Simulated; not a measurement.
The numbers below are computed, except where a source is named.
Isoelectronic series with 14 electrons, all held in the configuration [Ne] 3s2 3p2, which need not be the ground one along the series. Code: a radial shooting solver on a logarithmic mesh with Libxc functionals. Model: scalar-relativistic Kohn-Sham, PBE, spin-polarised, spherical densities, finite nucleus; open shells are filled with parallel spins first (spin-orbit coupling, left out, can overturn this in heavy ions); Fermi nuclear charge, rms radius of each element as measured or else 0.836 A^(1/3) + 0.57 fm. Total energies (hartree) and orbital eigenvalues (eV) (* marks an orbital that is empty in some or all of the ions):

ion     E (hartree)   3p down*      3p up    3s down
Cf84+   -22953.0442  -12282.44  -12321.10  -13680.16
Fm86+   -24092.1634  -12888.88  -12928.57  -14429.00
No88+   -25274.3551  -13512.60  -13553.32  -15209.80
Rf90+   -26501.0344  -14153.86  -14195.62  -16023.97
Sg92+   -27775.6002  -14812.93  -14855.76  -16874.09
Hs94+   -29100.5206  -15490.10  -15534.01  -17762.30
Ds96+   -30476.5231  -16185.71  -16230.71  -18689.75
Cn98+   -31910.0479  -16900.01  -16946.13  -19661.10
Fl100+  -33402.9424  -17633.36  -17680.61  -20678.33

Timing: 9 timed runs behind this took 0.12 to 3.7 s of wall time each (median 0.13 s), on one thread of Intel Xeon Platinum 8375C. The hosts were shared with other jobs.
